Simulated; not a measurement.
The numbers below are computed, except where a source is named.
All-electron atom: the lawrencium ion Lr80+ in [Ar] 3d5. Level of theory: Dirac Kohn-Sham, PBE, spin-unpolarised, spherical densities, finite nucleus; open shells fill j = l - 1/2 first; Fermi nuclear charge, rms radius 5.95 fm (estimated from 0.836 A^(1/3) + 0.57 fm) (a radial shooting solver on a logarithmic mesh with Libxc functionals).

Radial electron density D(r) = 4 pi r^2 rho(r):

```
   r/bohr * D(r) (the largest magnitude, 192, reaches the edge; | marks zero)
0.0005426 |     *
0.0006734 |       *
0.0008358 |         *
 0.001037 |            *
 0.001287 |               *
 0.001598 |                   *
 0.001983 |                        *
 0.002442 |                             *
  0.00303 |                                   *
 0.003761 |                                        *
 0.004668 |                                            *
 0.005793 |                                               *
  0.00719 |                                                *
 0.008923 |                                              *
  0.01099 |                                            *
  0.01363 |                                         *
  0.01692 |                                         *
    0.021 |                                            *
  0.02607 |                                                  *
  0.03235 |                                                      *
  0.04015 |                                                    *
  0.04943 |                                            *
  0.06135 |                                   *
  0.07614 |                                 *
   0.0945 |                                   *
   0.1173 |                                  *
   0.1456 |                       *
   0.1807 |          *
   0.2224 |  *
   0.2761 *
   0.3426 *
   0.4252 *
```

D(r) has 3 maxima, at r = 0.00696, 0.0342, 0.102 bohr, and minima at 0.0156, 0.0732 bohr, inside which lie 2.17, 11.16 electrons.

The calculation behind this took 0.07 s of wall time on one thread (processor not recorded).
